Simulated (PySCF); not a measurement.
PySCF job for B₂H₄, SMILES BB, PBE0/def2-TZVPD. Coordinates come from a B3LYP-D3(BJ)/def2-TZVP optimisation.

```python
import numpy as np
from pyscf import gto, scf, dft, lo
from pyscf.data import radii
from pyscf.prop.polarizability import rks as pol

mol = gto.M(
    atom='''
    B     0.00000000   -0.00000000    0.81330560
    B    -0.00000000    0.00000000   -0.81330560
    H    -0.71657440    0.71657440    1.44957897
    H     0.71657439   -0.71657439    1.44957898
    H    -0.71657439   -0.71657440   -1.44957898
    H     0.71657440    0.71657439   -1.44957898
    ''',
    basis='def2-TZVPD',
    charge=0,
    spin=0,
    symmetry=True,
    max_memory=1600,
    verbose=4,
)
mf = dft.RKS(mol, xc='pbe0').density_fit(auxbasis='def2-universal-jkfit')
mf.grids.level = 3
mf.conv_tol = 1e-10
mf.max_cycle = 100
mf.kernel()
mf.analyze()

# [left out here: the lines that compute and print the populations, bond orders and multipoles]
```

Log of the run:

```
PySCF version 2.14.0

[INPUT] verbose = 4
[INPUT] num. atoms = 6
[INPUT] num. electrons = 14
[INPUT] charge = 0
[INPUT] spin (= nelec alpha-beta = 2S) = 0
[INPUT] symmetry True subgroup None
[INPUT] Mole.unit = angstrom
[INPUT] Symbol           X                Y                Z      unit          X                Y                Z       unit  Magmom
[INPUT]  1 B      0.000000000000   0.000000000000   0.813305600000 AA    0.000000000000   0.000000000000   1.536924839575 Bohr   0.0
[INPUT]  2 B      0.000000000000   0.000000000000  -0.813305600000 AA    0.000000000000   0.000000000000  -1.536924839575 Bohr   0.0
[INPUT]  3 H     -0.716574400000   0.716574400000   1.449578970000 AA   -1.354129363875   1.354129363875   2.739307249229 Bohr   0.0
[INPUT]  4 H      0.716574390000  -0.716574390000   1.449578980000 AA    1.354129344977  -1.354129344977   2.739307268126 Bohr   0.0
[INPUT]  5 H     -0.716574390000  -0.716574400000  -1.449578980000 AA   -1.354129344977  -1.354129363875  -2.739307268126 Bohr   0.0
[INPUT]  6 H      0.716574400000   0.716574390000  -1.449578980000 AA    1.354129363875   1.354129344977  -2.739307268126 Bohr   0.0

nuclear repulsion = 22.4231809772278
point group symmetry = D2d, use subgroup D2
symmetry origin: [ 0.0000000e+00  0.0000000e+00 -1.3498044e-09]
symmetry axis x: [ 1.00000000e+00 -7.23412450e-18  1.68333093e-09]
symmetry axis y: [ 1.00677276e-17  1.00000000e+00 -1.68333097e-09]
symmetry axis z: [-1.68333093e-09  1.68333097e-09  1.00000000e+00]
num. orbitals of irrep A = 30
num. orbitals of irrep B1 = 30
num. orbitals of irrep B2 = 25
num. orbitals of irrep B3 = 25
number of shells = 46
number of NR pGTOs = 148
number of NR cGTOs = 110
basis = def2-TZVPD
ecp = {}


[settings echo left out]
init E= -51.7755945211209
HOMO (A) = -0.34321811509516  LUMO (B3) = -0.128815924580825  gap/eV = 5.83418
cycle= 1 E= -51.9548970287103  delta_E= -0.179  |g|= 0.143  |ddm|= 1.66
HOMO (A) = -0.286010259841596  LUMO (B3) = -0.0412675490619518  gap/eV = 6.65979
cycle= 2 E= -51.9601552549887  delta_E= -0.00526  |g|= 0.086  |ddm|= 0.297
HOMO (A) = -0.31952962358535  LUMO (B3) = -0.0628648865804466  gap/eV = 6.98420
cycle= 3 E= -51.9627846171387  delta_E= -0.00263  |g|= 0.0132  |ddm|= 0.102
HOMO (A) = -0.317995506645259  LUMO (B2) = -0.061468466995213  gap/eV = 6.98046
cycle= 4 E= -51.9628492784054  delta_E= -6.47e-05  |g|= 0.00129  |ddm|= 0.0134
HOMO (A) = -0.317756359060473  LUMO (B2) = -0.0611781246934792  gap/eV = 6.98185
cycle= 5 E= -51.9628498625472  delta_E= -5.84e-07  |g|= 0.000152  |ddm|= 0.00214
HOMO (A) = -0.317742067600912  LUMO (B3) = -0.0611640704016012  gap/eV = 6.98184
cycle= 6 E= -51.9628498711534  delta_E= -8.61e-09  |g|= 1.24e-05  |ddm|= 0.000342
HOMO (A) = -0.31774520663931  LUMO (B2) = -0.0611656411623213  gap/eV = 6.98189
cycle= 7 E= -51.9628498712321  delta_E= -7.87e-11  |g|= 9.07e-07  |ddm|= 1.98e-05
HOMO (A) = -0.317745138482938  LUMO (B3) = -0.0611654618637703  gap/eV = 6.98189
Extra cycle  E= -51.9628498712331  delta_E= -1.02e-12  |g|= 1.72e-07  |ddm|= 1.71e-06
converged SCF energy = -51.9628498712331
**** SCF Summaries ****
Total Energy =                         -51.962849871233132
Nuclear Repulsion Energy =              22.423180977227776
One-electron Energy =                 -112.337652060835055
Two-electron Energy =                   37.951621212374143
Two-electron Coulomb Energy =           47.423397809787090
DFT Exchange-Correlation Energy =       -9.471776597412950
HOMO-LUMO gap [eV] =                     6.981888625370928
Wave-function symmetry = A
occupancy for each irrep:      A   B1   B2   B3
                               3    2    1    1
**** MO energy ****
MO #1 (A #1), energy= -6.77982976203672 occ= 2
MO #2 (B1 #1), energy= -6.77921045533675 occ= 2
MO #3 (A #2), energy= -0.5622802124209 occ= 2
MO #4 (B1 #2), energy= -0.473732843869513 occ= 2
MO #5 (B2 #1), energy= -0.365605740397178 occ= 2
MO #6 (B3 #1), energy= -0.365605740397179 occ= 2
MO #7 (A #3), energy= -0.317745138482938 occ= 2
MO #8 (B2 #2), energy= -0.0611654618637701 occ= 0
MO #9 (B3 #2), energy= -0.0611654618637703 occ= 0
MO #10 (A #4), energy= 0.0167049992226858 occ= 0
MO #11 (B1 #3), energy= 0.0327924284395866 occ= 0
MO #12 (B1 #4), energy= 0.0850761738206245 occ= 0
MO #13 (B2 #3), energy= 0.0862896940249099 occ= 0
MO #14 (B3 #3), energy= 0.086289694024905 occ= 0
MO #15 (A #5), energy= 0.0902679417248162 occ= 0
MO #16 (A #6), energy= 0.108760132167248 occ= 0
MO #17 (B2 #4), energy= 0.122055973948466 occ= 0
MO #18 (B3 #4), energy= 0.122055973948346 occ= 0
MO #19 (B1 #5), energy= 0.14156572286025 occ= 0
MO #20 (A #7), energy= 0.147954231935204 occ= 0
MO #21 (B1 #6), energy= 0.16874359435847 occ= 0
MO #22 (B2 #5), energy= 0.171863273211427 occ= 0
MO #23 (B3 #5), energy= 0.171863273211379 occ= 0
MO #24 (A #8), energy= 0.176718346913333 occ= 0
MO #25 (B1 #7), energy= 0.178176737055623 occ= 0
MO #26 (B1 #8), energy= 0.249405863275737 occ= 0
MO #27 (B2 #6), energy= 0.275550567054138 occ= 0
[...]
MO #58 (B1 #17), energy= 0.918288299334474 occ= 0
MO #59 (B2 #13), energy= 0.943766938770217 occ= 0
MO #60 (B3 #13), energy= 0.943766938770146 occ= 0
MO #61 (A #18), energy= 1.09226714129183 occ= 0
MO #62 (B2 #14), energy= 1.09830298520738 occ= 0
MO #63 (B3 #14), energy= 1.09830298520724 occ= 0
MO #64 (B1 #18), energy= 1.17170381327477 occ= 0
MO #65 (B2 #15), energy= 1.21272551175719 occ= 0
MO #66 (B3 #15), energy= 1.21272551175713 occ= 0
MO #67 (B1 #19), energy= 1.29019148932508 occ= 0
MO #68 (A #19), energy= 1.4231118025777 occ= 0
MO #69 (A #20), energy= 1.4719812868068 occ= 0
MO #70 (B2 #16), energy= 1.54831715562602 occ= 0
MO #71 (B3 #16), energy= 1.54831715562602 occ= 0
MO #72 (B2 #17), energy= 1.61875456762656 occ= 0
MO #73 (B3 #17), energy= 1.61875456762652 occ= 0
MO #74 (B1 #20), energy= 1.8108886459399 occ= 0
MO #75 (A #21), energy= 1.81127798860656 occ= 0
MO #76 (A #22), energy= 1.82794623816384 occ= 0
MO #77 (B2 #18), energy= 1.83310431022381 occ= 0
MO #78 (B3 #18), energy= 1.83310431022381 occ= 0
MO #79 (B1 #21), energy= 1.85825540213616 occ= 0
MO #80 (A #23), energy= 1.92418190682089 occ= 0
MO #81 (B1 #22), energy= 1.93997842096027 occ= 0
MO #82 (B2 #19), energy= 1.95627998533954 occ= 0
MO #83 (B3 #19), energy= 1.95627998533953 occ= 0
MO #84 (B2 #20), energy= 1.96752614738845 occ= 0
MO #85 (B3 #20), energy= 1.96752614738845 occ= 0
MO #86 (B1 #23), energy= 2.08878261859911 occ= 0
MO #87 (B1 #24), energy= 2.11903691132965 occ= 0
MO #88 (A #24), energy= 2.12835007952945 occ= 0
MO #89 (B1 #25), energy= 2.24489638240503 occ= 0
MO #90 (A #25), energy= 2.38008713351622 occ= 0
MO #91 (B2 #21), energy= 2.39014440829531 occ= 0
MO #92 (B3 #21), energy= 2.39014440829531 occ= 0
MO #93 (A #26), energy= 2.45098453286668 occ= 0
MO #94 (B2 #22), energy= 2.53623440753384 occ= 0
MO #95 (B3 #22), energy= 2.53623440753384 occ= 0
MO #96 (B1 #26), energy= 2.66318085961319 occ= 0
MO #97 (A #27), energy= 2.74427274033663 occ= 0
MO #98 (B1 #27), energy= 2.84056381173554 occ= 0
MO #99 (B2 #23), energy= 2.92651179372064 occ= 0
MO #100 (B3 #23), energy= 2.92651179372064 occ= 0
MO #101 (B1 #28), energy= 3.06903478917829 occ= 0
MO #102 (A #28), energy= 3.1016225596316 occ= 0
MO #103 (B2 #24), energy= 3.1380718415006 occ= 0
MO #104 (B3 #24), energy= 3.13807184150058 occ= 0
MO #105 (B2 #25), energy= 3.22148743329964 occ= 0
MO #106 (B3 #25), energy= 3.2214874332996 occ= 0
MO #107 (B1 #29), energy= 3.47653190964528 occ= 0
MO #108 (A #29), energy= 3.66835815378767 occ= 0
MO #109 (A #30), energy= 14.5308157159966 occ= 0
MO #110 (B1 #30), energy= 14.8874461011631 occ= 0
 ** Mulliken pop on meta-lowdin orthogonal AOs  **
 ** Mulliken pop  **
pop of  0 B 1s            1.99976
pop of  0 B 2s            0.92990
pop of  0 B 3s            0.00386
pop of  0 B 4s            0.00024
pop of  0 B 5s            0.00016
pop of  0 B 6s            0.00015
pop of  0 B 2px           0.54453
pop of  0 B 2py           0.54453
pop of  0 B 2pz           1.04678
pop of  0 B 3px           0.00300
pop of  0 B 3py           0.00300
pop of  0 B 3pz           0.00439
pop of  0 B 4px           0.00002
pop of  0 B 4py           0.00002
pop of  0 B 4pz           0.00097
pop of  0 B 3dxy          0.00145
pop of  0 B 3dyz          0.00034
pop of  0 B 3dz^2         0.00170
pop of  0 B 3dxz          0.00034
pop of  0 B 3dx2-y2      -0.00000
pop of  0 B 4dxy          0.00016
pop of  0 B 4dyz          0.00039
pop of  0 B 4dz^2         0.00001
pop of  0 B 4dxz          0.00039
pop of  0 B 4dx2-y2      -0.00000
pop of  0 B 5dxy          0.00007
pop of  0 B 5dyz          0.00018
pop of  0 B 5dz^2         0.00045
pop of  0 B 5dxz          0.00018
pop of  0 B 5dx2-y2      -0.00000
pop of  0 B 4f-3          0.00008
pop of  0 B 4f-2          0.00036
pop of  0 B 4f-1          0.00008
pop of  0 B 4f+0          0.00058
pop of  0 B 4f+1          0.00008
pop of  0 B 4f+2          0.00000
pop of  0 B 4f+3          0.00008
pop of  1 B 1s            1.99976
pop of  1 B 2s            0.92990
pop of  1 B 3s            0.00386
pop of  1 B 4s            0.00024
pop of  1 B 5s            0.00016
pop of  1 B 6s            0.00015
pop of  1 B 2px           0.54453
pop of  1 B 2py           0.54453
pop of  1 B 2pz           1.04678
pop of  1 B 3px           0.00300
pop of  1 B 3py           0.00300
pop of  1 B 3pz           0.00439
pop of  1 B 4px           0.00002
pop of  1 B 4py           0.00002
pop of  1 B 4pz           0.00097
pop of  1 B 3dxy          0.00145
pop of  1 B 3dyz          0.00034
pop of  1 B 3dz^2         0.00170
pop of  1 B 3dxz          0.00034
pop of  1 B 3dx2-y2       0.00000
pop of  1 B 4dxy          0.00016
pop of  1 B 4dyz          0.00039
pop of  1 B 4dz^2         0.00001
pop of  1 B 4dxz          0.00039
pop of  1 B 4dx2-y2       0.00000
pop of  1 B 5dxy          0.00007
pop of  1 B 5dyz          0.00018
pop of  1 B 5dz^2         0.00045
pop of  1 B 5dxz          0.00018
pop of  1 B 5dx2-y2      -0.00000
pop of  1 B 4f-3          0.00008
pop of  1 B 4f-2          0.00036
pop of  1 B 4f-1          0.00008
pop of  1 B 4f+0          0.00058
pop of  1 B 4f+1          0.00008
pop of  1 B 4f+2          0.00000
pop of  1 B 4f+3          0.00008
pop of  2 H 1s            0.94877
pop of  2 H 2s            0.00356
pop of  2 H 3s            0.00084
pop of  2 H 2px           0.00041
pop of  2 H 2py           0.00041
pop of  2 H 2pz           0.00059
pop of  2 H 3px           0.00030
pop of  2 H 3py           0.00030
pop of  2 H 3pz           0.00069
pop of  3 H 1s            0.94877
pop of  3 H 2s            0.00356
pop of  3 H 3s            0.00084
pop of  3 H 2px           0.00041
pop of  3 H 2py           0.00041
pop of  3 H 2pz           0.00059
pop of  3 H 3px           0.00030
pop of  3 H 3py           0.00030
pop of  3 H 3pz           0.00069
pop of  4 H 1s            0.94877
pop of  4 H 2s            0.00356
pop of  4 H 3s            0.00084
pop of  4 H 2px           0.00041
pop of  4 H 2py           0.00041
pop of  4 H 2pz           0.00059
pop of  4 H 3px           0.00030
pop of  4 H 3py           0.00030
pop of  4 H 3pz           0.00069
pop of  5 H 1s            0.94877
pop of  5 H 2s            0.00356
pop of  5 H 3s            0.00084
pop of  5 H 2px           0.00041
pop of  5 H 2py           0.00041
pop of  5 H 2pz           0.00059
pop of  5 H 3px           0.00030
pop of  5 H 3py           0.00030
pop of  5 H 3pz           0.00069
 [note: PySCF takes these on meta-Lowdin orbitals]
 ** Mulliken atomic charges  **
charge of    0B =     -0.08826
charge of    1B =     -0.08826
charge of    2H =      0.04413
charge of    3H =      0.04413
charge of    4H =      0.04413
charge of    5H =      0.04413
Dipole moment(X, Y, Z, Debye): -0.00000,  0.00000, -0.00000
Mulliken charges [-0.0969 -0.0969  0.0484  0.0484  0.0484  0.0484] spin [0. 0. 0. 0. 0. 0.]
lowdin charges [-0.0044 -0.0044  0.0022  0.0022  0.0022  0.0022] spin [0. 0. 0. 0. 0. 0.]
meta_lowdin charges [-0.0883 -0.0883  0.0441  0.0441  0.0441  0.0441] spin [0. 0. 0. 0. 0. 0.]
IAO charges [-0.088 -0.088  0.044  0.044  0.044  0.044] spin [0. 0. 0. 0. 0. 0.]
bond order B1-B2: Mayer 1.155, Wiberg (Lowdin) 1.351
bond order B1-H3: Mayer 0.935, Wiberg (Lowdin) 0.890
bond order B2-H3: Mayer 0.043, Wiberg (Lowdin) 0.235
bond order B1-H4: Mayer 0.935, Wiberg (Lowdin) 0.890
bond order B2-H4: Mayer 0.043, Wiberg (Lowdin) 0.235
bond order H3-H4: Mayer -0.010, Wiberg (Lowdin) 0.147
bond order B1-H5: Mayer 0.043, Wiberg (Lowdin) 0.235
bond order B2-H5: Mayer 0.935, Wiberg (Lowdin) 0.890
bond order B1-H6: Mayer 0.043, Wiberg (Lowdin) 0.235
bond order B2-H6: Mayer 0.935, Wiberg (Lowdin) 0.890
bond order H5-H6: Mayer -0.010, Wiberg (Lowdin) 0.147
dipole / D [-0.  0. -0.] traceless quadrupole (Buckingham) / D A [[ 0.9509  0.     -0.    ]
 [ 0.      0.9509  0.    ]
 [-0.      0.     -1.9018]]
ESP charges [ 0.1329  0.1329 -0.0665 -0.0665 -0.0665 -0.0665]
Isotropic polarizability 32.3588495432
Polarizability anisotropy 12.5271051805
```

The run converged.
